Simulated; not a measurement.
The hassium ion Hs+, 107 electrons, occupied as [Rn] 5f14 6d4.5 7s2 7p0.5 (fractional occupations, a model configuration).

All-electron calculation, non-relativistic Kohn-Sham, PBE, spin-unpolarised, spherical densities, point nucleus; relativity is left out, which matters for an element this heavy. Program: a radial shooting solver on a logarithmic mesh with Libxc functionals.

Energy parts (hartree):
total: -37558.4971
kinetic: 37552.1298
electron-nucleus: -89024.3645
Hartree: 14479.7013
exchange-correlation: -565.9637

Orbitals (lengths in bohr, moments of r in powers of bohr; <r^-3> diverges for s and p1/2):
| orbital | occ. | eigenvalue (hartree) | <r^-3> | <1/r> | <r> | <r^4> |
|---|---|---|---|---|---|---|
| 1s | 2 | -5150.936 | - | 107.4 | 0.01399 | 1.716e-07 |
| 2s | 2 | -923.4038 | - | 25.65 | 0.05819 | 0.00002616 |
| 2p | 6 | -898.1894 | 46410 | 25.71 | 0.04898 | 0.00001607 |
| 3s | 2 | -245.8219 | - | 10.25 | 0.1431 | 0.0008005 |
| 3p | 6 | -233.0377 | 10870 | 10.22 | 0.1352 | 0.0006832 |
| 3d | 10 | -209.1390 | 2013 | 10.19 | 0.1164 | 0.0004215 |
| 4s | 2 | -67.99083 | - | 4.792 | 0.2970 | 0.01377 |
| 4p | 6 | -61.75329 | 3035 | 4.725 | 0.2941 | 0.01370 |
| 4d | 10 | -50.03550 | 527.3 | 4.598 | 0.2857 | 0.01311 |
| 4f | 14 | -33.54764 | 147.6 | 4.413 | 0.2646 | 0.01087 |
| 5s | 2 | -16.23913 | - | 2.337 | 0.5867 | 0.2043 |
| 5p | 6 | -13.56729 | 826.8 | 2.253 | 0.6026 | 0.2327 |
| 5d | 10 | -8.74092 | 126.7 | 2.071 | 0.6419 | 0.3189 |
| 6s | 2 | -2.80340 | - | 1.028 | 1.263 | 4.462 |
| 5f | 14 | -2.69374 | 25.07 | 1.700 | 0.7615 | 0.7783 |
| 6p | 6 | -1.97127 | 146.0 | 0.9328 | 1.381 | 6.642 |
| 6d | 4.5 | -0.71160 | 13.69 | 0.7002 | 1.823 | 23.96 |
| 7s | 2 | -0.45540 | - | 0.3919 | 3.171 | 185.5 |
| 7p | 0.5 | -0.29457 | 15.00 | 0.3238 | 3.815 | 402.9 |

The highest occupied level is 7p at -8.016 eV. The density falls to 0.001 e/bohr^3 at r = 4.82 bohr.

Run time: the run behind this took 0.21 s of wall time on one thread (processor not recorded).
